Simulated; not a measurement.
A nudged elastic band was laid between two geometries of CH6Ge (8 atoms, charge 0, multiplicity 1).

All numbers below come from RKS PBE-D4/def2-SVP.

```json
{"movable images": "7", "climbing image": "yes", "spring": "5.0 eV/Å²", "optimiser": "quadratic models (default)", "start path": "through a guess of the saddle point", "force threshold": "0.05 eV/Å", "iteration limit": "60", "end points": "relaxed"}
```

Initial state:

```xyz
8
Properties=species:S:1:pos:R:3
Ge 0.176 -0.028 0.360
H -0.265 -0.302 1.824
C 2.139 0.032 0.238
H 2.573 -0.934 0.560
H 2.454 0.231 -0.805
H 2.539 0.834 0.888
H -0.437 1.323 -0.096
H -0.389 -1.157 -0.545
```

Final state:

```xyz
8
Properties=species:S:1:pos:R:3
Ge -0.803 -0.021 0.461
H 1.189 -0.125 1.246
C 2.122 -0.023 0.621
H 2.609 -1.014 0.604
H 1.910 0.317 -0.407
H 2.747 0.724 1.144
H -0.522 1.217 -0.533
H -0.462 -1.073 -0.712
```

**Question.** Which bonds break or form, and what moves?

**Answer.** Bonds broken: Ge1–H2, Ge1–C3. Bonds formed: H2–C3. CH6Ge becomes CH4 + GeH2.

**Question.** What energy profile does the band end with?

**Answer.** The run converged. The highest image is number 5 of 0 to 8, 230.2 kJ/mol above the first end and 102.0 kJ/mol above the last; the last end lies 128.2 kJ/mol above the first. A vibrational analysis at the climbing image gives one clearly imaginary mode, 1049i cm⁻¹: a first-order saddle point. The orbitals stay closed-shell, which can raise the energy where a bond breaks towards radicals; this wasn't checked here.

```tsv
image	path coordinate (Å)	energy (kJ/mol)	Ge1–H2 (Å)	Ge1–C3 (Å)	H2–C3 (Å)
0	0.00	0.0	1.55	1.97	2.90
1	0.30	7.7	1.55	1.95	2.68
2	0.60	39.7	1.54	1.94	2.42
3	0.90	108.0	1.51	2.01	2.15
4	1.21	193.8	1.51	2.18	1.90
5	1.51	230.2	1.56	2.37	1.66
6	1.89	177.8	1.72	2.51	1.29
7	2.28	131.9	1.97	2.77	1.14
8	2.67	128.2	2.14	2.93	1.13
```

**Question.** What is the geometry of the highest image?

**Answer.** 
```xyz
8
Properties=species:S:1:pos:R:3
Ge -0.368 -0.051 0.424
H 0.759 -0.205 1.497
C 1.998 0.000 0.409
H 2.424 -0.988 0.658
H 2.138 0.236 -0.659
H 2.415 0.800 1.046
H -0.319 1.348 -0.263
H -0.256 -1.139 -0.688
```

**Question.** What are the harmonic wavenumbers there?

**Answer.** 1049i, 108, 360, 486, 558, 709, 728, 875, 890, 1091, 1371, 1386, 2013, 2051, 2087, 3006, 3139, 3147 cm⁻¹.

The band took 16 iterations and of the order of 3 core-minutes.

The run took 100 s on 2 threads of Arm Neoverse V1, on a shared host, peak memory 0.14 GiB.
